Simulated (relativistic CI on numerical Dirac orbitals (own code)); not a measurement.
# Md XXVII: q coefficients and field-shift factors

Method of calculation: Dirac-Coulomb-Breit CI, orbitals from a KLI potential per configuration, derivatives by finite differences, unscaled Slater integrals, QED left out (own radial code, finite nucleus).

Configuration list (outside the closed core [Kr] 4d10 4f14): 5s2.5p6.5d7, 5s2.5p6.5d6.5f, 5s2.5p5.5d8, 5s2.5p4.5d9, 5s2.5p6.5d6.6s, 5s.5p6.5d8, 5s2.5p6.5d5.6s2, 5p6.5d9. Levels of other configurations are missing.

With x = (α/α₀)² − 1 an excitation energy changes as ω = ω₀ + qx; K = 2q/ω₀ is the relative enhancement. Terms are leading LS components, so labels can repeat. The field-shift factor is F = δν/δ⟨r²⟩ for the transition from the lowest level.

Lowest level 5s2.5p6.5d7 4F_9/2.

| Level | ω₀ (cm⁻¹) | q (cm⁻¹) | K | F (GHz/fm²) |
| --- | --- | --- | --- | --- |
| 5s2.5p6.5d7 2P_3/2 | 24193 | 264.3 | 0.0219 | -0.766 |
| 5s2.5p6.5d7 2D_5/2 | 39676 | 4146 | 0.209 | 1.81 |
| 5s2.5p6.5d7 4F_7/2 | 143978 | 154300 | 2.14 | 29.1 |
| 5s2.5p6.5d7 2H_9/2 | 161717 | 151500 | 1.87 | 29.2 |
| 5s2.5p6.5d7 4P_3/2 | 163433 | 154400 | 1.89 | 30.9 |
| 5s2.5p6.5d7 4P_5/2 | 168720 | 156400 | 1.85 | 31.6 |
| 5s2.5p6.5d7 4P_1/2 | 171401 | 154100 | 1.8 | 27.9 |
| 5s2.5p6.5d7 2H_11/2 | 182285 | 152200 | 1.67 | 30.6 |
| 5s2.5p6.5d7 2F_7/2 | 193429 | 155700 | 1.61 | 31.9 |
| 5s2.5p6.5d7 2F_5/2 | 201592 | 150200 | 1.49 | 32.5 |
| 5s2.5p6.5d7 2D_3/2 | 238905 | 154800 | 1.3 | 34 |
| 5s2.5p6.5d7 4F_5/2 | 305044 | 306200 | 2.01 | 58.1 |
| 5s2.5p6.5d7 4P_3/2 | 312531 | 308000 | 1.97 | 57.7 |
| 5s2.5p6.5d7 2P_1/2 | 325083 | 309200 | 1.9 | 56.6 |
| 5s2.5p6.5d7 2H_9/2 | 328529 | 306600 | 1.87 | 60 |
| 5s2.5p6.5d7 2F_7/2 | 333471 | 303800 | 1.82 | 59.3 |
| 5s2.5p6.5d7 2D_5/2 | 384715 | 307200 | 1.6 | 61 |
| 5s2.5p6.5d7 2D_3/2 | 480341 | 462000 | 1.92 | 85.9 |
| 5s2.5p5.5d8 4G°_11/2 | 1177592 | 207500 | 0.352 | 115 |
| 5s2.5p5.5d8 4F°_9/2 | 1186638 | 169300 | 0.285 | 113 |
| 5s2.5p5.5d8 2D°_5/2 | 1187712 | 195500 | 0.329 | 114 |
| 5s2.5p5.5d8 2P°_1/2 | 1198265 | 170500 | 0.285 | 113 |
| 5s2.5p5.5d8 2F°_7/2 | 1202004 | 200900 | 0.334 | 115 |

At this charge energies of transitions that change n are usually good to better than 1 %, and those within a shell (Δn = 0) to a few per cent. Terms inside the open d or f shell come out 10 to 20 % too wide with unscaled integrals.
